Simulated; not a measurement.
`CC1(F)C=N1` + `ClB(Cl)[SeH]` → `C[Se]B(Cl)Cl` + `FC1C=N1` at 400 K and 1 bar (substitution at a C–C bond).

Computed with an electronic-structure code on PBE0-D4/def2-TZVP structures; ΔE is electronic, products minus reactants. CCSD(T)/CBS is the MP2 limit (def2-TZVPP, def2-QZVPP) plus CCSD(T) − MP2 in def2-TZVPP, frozen cores. For Se outer-core shells are correlated without core-valence functions, which leaves a few kJ/mol of doubt a bond. Scalar relativity is left out up to krypton. Each species was taken in one conformer, which may not be the lowest.

```csv
species,CCSD(T)/CBS energy (Eh),H − E (kJ/mol),S (J/(mol·K))
`CC1(F)C=N1`,-270.97864,196.9,320.7
`ClB(Cl)[SeH]`,-3345.76079,63.6,347.0
`C[Se]B(Cl)Cl`,-3385.02344,149.0,393.7
`FC1C=N1`,-231.70883,117.9,281.9
```

H − E and S are ideal-gas, rigid-rotor, harmonic terms from PBE0-D4/def2-TZVP, for one conformer and one mirror image of each species. 1 Eh = 2625.50 kJ/mol, R = 8.31446 J/(mol·K).

**Question.** By hand: ΔE, ΔH, ΔS and ΔG.

**Answer.** ΔE = (-3385.02344) + (-231.70883) − (-270.97864) − (-3345.76079) = 0.00716 Eh = 18.8 kJ/mol. Δ(H − E) = 149.0 + 117.9 − 196.9 − 63.6 = 6.4, so ΔH = 25.2 kJ/mol. ΔS = 393.7 + 281.9 − 320.7 − 347.0 = 7.9 J/(mol·K). ΔG = 25.2 − 400 × (7.9)/1000 = 22.0 kJ/mol.

**Question.** By hand: the equilibrium constant, and the temperature at which ΔG would vanish if ΔH and ΔS stayed fixed.

**Answer.** log₁₀ K = −ΔG/(RT ln 10) = -2.9. ΔG = 0 at ΔH/ΔS = 3190 K, far beyond where these terms or the molecules hold.

The number of gas molecules stays the same, so ΔS is small and ΔH decides. A doubt of 5 kJ/mol in ΔE shifts log₁₀ K by 0.7 here. Other conformers and mirror images would add mixing entropy, several J/(mol·K) or more a flexible species. These are equilibria of isolated gas molecules and say nothing of rates. Largest T1 diagnostic: 0.012 (customary marks: 0.02 for closed shells, 0.045 for open ones).

Wall-clock times of runs on species here (5 to 9 atoms): PBE0-D4/def2-TZVPP single point (4 runs), 1.4 to 3.5 s each; MP2/def2-QZVPP single point (4 runs), 8.5 to 23 s each; PBE0-D4/def2-TZVP relaxation (4 runs), 13 to 39 s each; CCSD(T)/def2-TZVPP single point (4 runs), 22 s to 2.3 min each; PBE0-D4/def2-TZVP vibrational analysis (4 runs), 44 s to 2.1 min each. They ran on 2 to 4 threads of various Arm Neoverse and Intel Xeon processors (where recorded). Some hosts were shared, so the times are rough. The program was a development build.
